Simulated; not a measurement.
**Counterpoise correction, worked out**

The pair of Cu⁺ (SMILES [Cu+], atom 1) and C3H7NO (SMILES CN(C)C=O, atoms 2–13), both closed shells, in one local arrangement (a lower one may exist), relaxed at PBE0-D4/def2-TZVP:

Cu1  (-1.048, 2.428, -1.912)
C2  (-0.698, -0.495, -0.927)
N3  (0.121, -0.039, 0.180)
C4  (0.642, -1.036, 1.102)
C5  (0.384, 1.236, 0.345)
O6  (-0.010, 2.172, -0.380)
H7  (-1.708, -0.079, -0.863)
H8  (-0.779, -1.578, -0.883)
H9  (-0.240, -0.231, -1.885)
H10  (-0.182, -1.574, 1.574)
H11  (1.233, -0.546, 1.875)
H12  (1.276, -1.744, 0.567)
H13  (1.010, 1.484, 1.207)
(Å)

Computed with an electronic-structure code (basis: def2-TZVPPD); correlated methods freeze the cores. The 3s and 3p shells of Cu and Zn are frozen; filled d shells are correlated.

CCSD(T) total energies in eV:

| system | geometry | basis functions | energy |
| --- | --- | --- | --- |
| pair | pair | all | -51356.10134 |
| Cu⁺ | as in the pair | all (partner as ghosts) | -44602.02852 |
| C3H7NO | as in the pair | all (partner as ghosts) | -6751.57217 |
| Cu⁺ | as in the pair | its own | -44601.95759 |
| C3H7NO | as in the pair | its own | -6751.55228 |
| Cu⁺ | free (PBE0-D4 minimum) | its own | -44601.95759 |
| C3H7NO | free (PBE0-D4 minimum) | its own | -6751.67387 |

Problem. Work out the interaction energy with and without the counterpoise correction, the superposition error, and the binding energy from the relaxed fragments.

Solution. Without correction: -51356.10134 − (-44601.95759) − (-6751.55228) = -2.59147 eV.
With correction (each fragment in the whole basis): -51356.10134 − (-44602.02852) − (-6751.57217) = -2.50065 eV = -57.67 kcal/mol.
The superposition error is the difference, 0.09082 eV, 4 % of the uncorrected value: each fragment borrows its partner's functions.
Deformation from the free shapes: 0.00000 eV for Cu⁺ and 0.12159 eV for C3H7NO.
Binding energy from relaxed fragments: -2.50065 + 0.00000 + 0.12159 = -2.37906 eV = -54.86 kcal/mol (electronic, without zero-point energy; negative means bound). For comparison, the corrected interaction energy by CCSD(T) at an estimated basis limit (MP2 extrapolated from triple and quadruple zeta, plus CCSD(T) − MP2 in triple zeta) is -2.667 eV; triple zeta with the correction binds less.

The T1 diagnostic stays at or below 0.021.

For scale, one of the runs: CCSD(T)/def2-TZVPPD, 374 basis functions (an equivalent command: `dft run in.yaml --threads 2 --backend cuda`). The run took 19 s on 2 CPU threads and a share of one NVIDIA H100 (shared host), with 0.87 GiB of host memory at its peak.
